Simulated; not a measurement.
Correlation energies from several functionals, in hartree. Species: Ac3+ [Rn]; Cr+ [Ar] 3d5. All-electron calculation, non-relativistic Kohn-Sham, exchange-only PBE, spin-polarised, spherical densities, point nucleus. Program: a radial shooting solver on a logarithmic mesh with Libxc functionals. Every spin shell is full or empty, so the densities are truly spherical. Functionals are evaluated on that one density, not self-consistently.

functional,Ac3+,Cr+
PW92,-9.1850,-1.9184
VWN5,-9.2213,-1.9282
Chachiyo,-9.0895,-1.8816
PBE,-5.4240,-0.97464
LYP,-4.7388,-1.0053
P86,-6.0956,-1.1031
PW91,-5.8194,-1.0641
AM05,-8.6708,-1.7584
OP (B88),-4.6582,-0.96710
TPSS,-5.4216,-0.97691
revTPSS,-5.4643,-0.99481
SCAN,-5.4464,-0.97796
r2SCAN,-5.4677,-0.98465
B95,-6.7817,-1.1480
Tao-Mo,-5.3075,-0.91687

Of two timed runs behind this, the shorter took 0.14 s of wall time and the longer 0.27 s, on one thread of Arm Neoverse V2. The hosts were shared, so the times are rough.
